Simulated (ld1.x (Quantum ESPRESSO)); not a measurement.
## PBEsol TM dataset for mendelevium, non-relativistic all-electron reference.

mendelevium (Md), norm-conserving Troullier–Martins (Kleinman–Bylander form), made with ld1.x (Quantum ESPRESSO) 7.5 (PBEsol, non-relativistic). Core [Xe] 4f14 5d10, reference 5f13 6s2 6p6 6d0 7s2 7p0. Waves: 6s (bound): rc 2.60 bohr; 6d (bound, empty): rc 2.80 bohr; 5f (bound): rc 0.90 bohr; 6p (bound): rc 2.30 bohr. Local part: the p channel. Core correction: none.

Occupied shells without a wave of their own: 7s. They enter only through the test configuration that unscreens the potential.

**Question.** Estimate the cutoffs (Ry, on a coarse ladder) from which the occupation-weighted sum of valence levels, in a spherical-Bessel basis at the reference potential, stays within 10 and 1 mRy of its value at 400 Ry.

**Answer.** 260 Ry and over 300 Ry.

**Question.** What does a ghost test show?

**Answer.** No extra level below or beside the all-electron valence levels (s, d, f, p tested).

**Question.** Which valence shell sets the plane-wave cutoff?

**Answer.** 5f: its level needs 260 Ry to come within 1 mRy, against 25 Ry for 6p.

Its largest configuration-test error is -2862 meV (5f12 6s2 6p6 6d0 7s0 7p0), which is poor. 1 of 7 tests not solved or not reliable. Not counted: 5f13 6s2 6p6 6d0 7s0 7p1 (an occupied level unbound or not found, printed error -3.5 eV).

Time and hardware: the calculation behind this took 10 s on one thread (processor not recorded).
